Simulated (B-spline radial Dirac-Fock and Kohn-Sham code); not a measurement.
Scattering functions of Cm¹⁹⁺

System: the Cm¹⁹⁺ ion in the configuration 1s2 2s2 2p6 3s2 3p6 3d10 4s2 4p6 4d10 4f14 5s2 5p6 5d9.

These are calculated numbers from a radial B-spline solver; the model is Dirac-Fock densities. f₀ is the Fourier transform of the spherical electron density, S the Waller-Hartree incoherent function, and s = sin θ/λ.

```tsv
s (Å⁻¹)	f₀	S
0	77.000	0.000
0.05	76.747	0.209
0.1	75.999	0.819
0.15	74.785	1.783
0.2	73.152	3.031
0.25	71.159	4.485
0.3	68.876	6.067
0.35	66.377	7.714
0.4	63.736	9.378
0.45	61.024	11.028
0.5	58.305	12.651
0.6	53.044	15.804
0.7	48.250	18.848
0.8	44.046	21.784
0.9	40.430	24.579
1	37.320	27.188
1.1	34.608	29.580
1.2	32.194	31.749
1.4	27.986	35.507
1.6	24.395	38.712
1.8	21.378	41.579
2	18.945	44.218
2.5	15.050	50.053
3	12.897	54.819
3.5	11.189	58.474
4	9.567	61.219
5	6.949	65.072
6	5.478	67.736
```

f₀ starts at the number of electrons, 77, and has fallen to half at s ≈ 0.96 Å⁻¹. The sum of ⟨r²⟩ over the electrons is 13.76 bohr².
